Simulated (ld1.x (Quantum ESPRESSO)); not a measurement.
**Pseudopotential generation for oxygen: PAW, BLYP, scalar-relativistic.**

Input for ld1.x (Quantum ESPRESSO) 7.5:

```
&input
   title='O', zed=8., rel=1, dft='BLYP', iswitch=3,
   config='[He] 2s2 2p3',
   nld=2, rlderiv=2.00, eminld=-5.0, emaxld=5.0, deld=0.02
 /
 &inputp
   pseudotype=3, lpaw=.true., tm=.true., lloc=-1, rcloc=1.40,
   nlcc=.true., new_core_ps=.true., rcore=0.55,
   which_augfun='PSQ', rmatch_augfun_nc=.true.,
   file_pseudopw='O.UPF', file_wfcaegen='ae.wfc', file_wfcncgen='nc.wfc', file_beta='beta', file_chi='chi', file_wfcusgen='us.wfc'
 /
4
2S  1  0   2.00   0.00  0.90  0.95  0.0
2S  1  0   0.00  -1.85  0.90  0.95  0.0
2P  2  1   3.00   0.00  1.65  1.85  0.0
2P  2  1   0.00  -1.30  1.65  1.85  0.0
 &test
   configts(1)='2s2 2p3'
 /
```

Command:

```bash
ld1.x < O.in > O.out
```

Resulting log (shortened: banner, matrices, multipoles, cross overlaps and the repeated all-electron block are left out):

```
Program LD1 v.7.5
     --------------------------- All-electron run ----------------------------

     O
     scalar relativistic calculation

     atomic number is  8.00
     dft =BLYP   lsd =0 sic =0 latt =0  beta=0.20 tr2=1.0E-14
     Exchange-correlation= BLYP
                           (   1   3   1   3   0   0   0)
     mesh =1095 r(mesh) =  99.04343 a.u. xmin = -7.00 dx = 0.01250
     1 Ry =  13.60569312 eV, c = 137.03599908

     n l     nl                  e(Ry)          e(Ha)          e(eV)
     1 0     1S 1( 2.00)       -39.2728       -19.6364      -534.3342
     2 0     2S 1( 2.00)        -2.9053        -1.4527       -39.5287
     2 1     2P 1( 3.00)        -1.7975        -0.8987       -24.4561

     final scf error:  7.5E-16 reached in  19 iterations

     Etot =    -148.954006 Ry,     -74.477003 Ha,   -2026.622497 eV

     Ekin =     148.813784 Ry,      74.406892 Ha,    2024.714679 eV
     Encl =    -345.550083 Ry,    -172.775042 Ha,   -4701.448391 eV
     Eh   =      63.609141 Ry,      31.804570 Ha,     865.446449 eV
     Exc  =     -15.826848 Ry,      -7.913424 Ha,    -215.335235 eV

     normalization and overlap integrals

     s(1S/1S) =  1.000000  <r> =   0.1995  <r2> =    0.0538  r(max) =   0.1298
     s(2S/2S) =  1.000000  <r> =   1.0855  <r2> =    1.4177  r(max) =   0.8569
     s(2P/2P) =  1.000000  <r> =   1.1101  <r2> =    1.5790  r(max) =   0.7753

     ------------------------ End of All-electron run ------------------------

     --------------------- Generating PAW atomic setup --------------------

      Generating local potential from pseudized AE potential:
      Matching radius rcloc =   1.4000

      Local pseudo, rcloc= 1.413 Estimated cut-off energy=    11.75 Ry

      Computing core charge for nlcc:

       r > 0.55 : true rho core
      Core charge pseudized with two Bessel functions
      Integrated core pseudo-charge :   0.50
      Wfc-us  2S rcutus= 0.947  Estimated cut-off energy=    50.75 Ry
      Wfc-us  2S rcutus= 0.947  Estimated cut-off energy=    52.91 Ry
      Wfc-us  2P rcutus= 1.860  Estimated cut-off energy=    23.61 Ry
      Wfc-us  2P rcutus= 1.860  Estimated cut-off energy=    31.86 Ry

     Required augmentation: PSQ   radius:    1.850000

     Q pseudized with Bessel functions
     Expected ecutrho=     235.1776 due to l1=  0   l2=  1

     Estimated PAW energy =  -40.107682 Ryd

     ------------------- End of pseudopotential generation -------------------

     Computing logarithmic derivative in   1.99238
     Computing logarithmic derivative in   1.99238
     Computing the partial wave expansion
     R is outside the sphere for l=    0 j= 0.00
     R is outside the sphere for l=    0 j= 0.00
     R is outside the sphere for l=    1 j= 0.00
     R is outside the sphere for l=    1 j= 0.00

     ---------------------- Testing the pseudopotential ----------------------

     O
     scalar relativistic calculation

     atomic number is  8.00   valence charge is  6.00
     dft = SLA  LYP  B88  BLYP   lsd =0 sic =0 latt =0  beta=0.20 tr2=1.0E-14
     mesh =1095 r(mesh) =  99.04343 xmin = -7.00 dx = 0.01250

     n l     nl             e AE (Ry)        e PS (Ry)    De AE-PS (Ry)
     1 0     2S   1( 2.00)       -2.90531       -2.90531        0.00000
     2 1     2P   1( 3.00)       -1.79749       -1.79749        0.00000

     eps = 3.9E-15  iter = 31

     Etot =    -148.954006 Ry,     -74.477003 Ha,   -2026.622497 eV
     Etotps =   -40.107690 Ry,     -20.053845 Ha,    -545.692922 eV

     Ekin =      32.181617 Ry,      16.090808 Ha,     437.853205 eV
     Encl =     -77.301072 Ry,     -38.650536 Ha,   -1051.734670 eV
     Ehrt =      20.838612 Ry,      10.419306 Ha,     283.523765 eV
     Ecxc =     -15.826847 Ry,      -7.913423 Ha,    -215.335222 eV
     (Ecc =      -0.956165 Ry,      -0.478083 Ha,     -13.009293 eV)

     ---------------------- End of pseudopotential test ----------------------
```

Generation and configuration tests took about 0.77 s on one core of a shared server CPU.

Transferability test of the new file with ld1.x, input:

```
&input
   title='O', zed=8., rel=1, dft='BLYP', iswitch=2,
   config='[He] 2s2 2p3'
 /
 &test
   file_pseudo='O.UPF', nconf=8,
   configts(1)='2s2 2p3',
   configts(2)='2s2 2p4',
   configts(3)='2s2 2p2',
   configts(4)='2s2 2p1',
   configts(5)='2s2 2p4.3',
   configts(6)='2s0 2p6',
   configts(7)='2s2 2p3.5',
   configts(8)='2s1 2p5'
 /
```

```bash
ld1.x < O.test.in > O.test.out
```

Pseudopotential blocks of its output, shortened (energy terms left out):

```
     ---------------------- Testing the pseudopotential ----------------------

     n l     nl             e AE (Ry)        e PS (Ry)    De AE-PS (Ry)
     1 0     2S   1( 2.00)       -2.90531       -2.90531        0.00000
     2 1     2P   1( 3.00)       -1.79749       -1.79749        0.00000

     eps = 9.7E-15  iter = 50

     Etot =    -148.954006 Ry,     -74.477003 Ha,   -2026.622497 eV
     Etotps =   -40.107690 Ry,     -20.053845 Ha,    -545.692922 eV

     ---------------------- End of pseudopotential test ----------------------

          ---------------------- Testing the pseudopotential ----------------------

     n l     nl             e AE (Ry)        e PS (Ry)    De AE-PS (Ry)
     1 0     2S   1( 2.00)       -1.75158       -1.76338        0.01180  !
     2 1     2P   1( 4.00)       -0.66324       -0.68335        0.02012  !

     eps = 7.4E-15  iter = 42

     Etot =    -150.161468 Ry,     -75.080734 Ha,   -2043.050854 eV
     Etotps =   -41.329296 Ry,     -20.664648 Ha,    -562.313714 eV
     dEtot_ae =      -1.207462 Ry
     dEtot_ps =      -1.221606 Ry,   Delta E=       0.014144 Ry

     ---------------------- End of pseudopotential test ----------------------
```

The test run then stopped with an error in new_paw_hamiltonian: “negative rho”.
